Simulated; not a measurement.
Results of a calculation; reference values are marked as such.
Species: neutral tellurium. Configuration: [Kr] 4d10 5s2 5p2 6s2 (not the ground configuration). Level of theory: scalar-relativistic Kohn-Sham, PBE, spin-unpolarised, spherical densities, point nucleus (a radial shooting solver on a logarithmic mesh with Libxc functionals).

Radial electron density D(r) = 4 pi r^2 rho(r):

```
   r/bohr * D(r) (the largest magnitude, 87, reaches the edge; | marks zero)
 0.003468 |        *
 0.004776 |             *
 0.006577 |                    *
 0.009057 |                            *
  0.01247 |                                    *
  0.01718 |                                         *
  0.02365 |                                         *
  0.03257 |                                     *
  0.04486 |                                     *
  0.06178 |                                              *
  0.08508 |                                                      *
   0.1172 |                                               *
   0.1626 |                                      *
    0.224 |                                            *
   0.3084 |                                       *
   0.4248 |                   *
    0.585 |              *
   0.8056 |               *
    1.109 |        *
    1.528 |   *
    2.104 | *
    2.897 |*
     3.99 *
    5.495 *
    7.567 *
    10.42 *
    14.35 *
```

D(r) has 4 maxima, at r = 0.0195, 0.0858, 0.249, 0.720 bohr, and minima at 0.0379, 0.164, 0.527 bohr, inside which lie 1.98, 11.19, 28.94 electrons.

Time and hardware: the run behind this took 0.26 s (wall time) on one thread (processor not recorded).
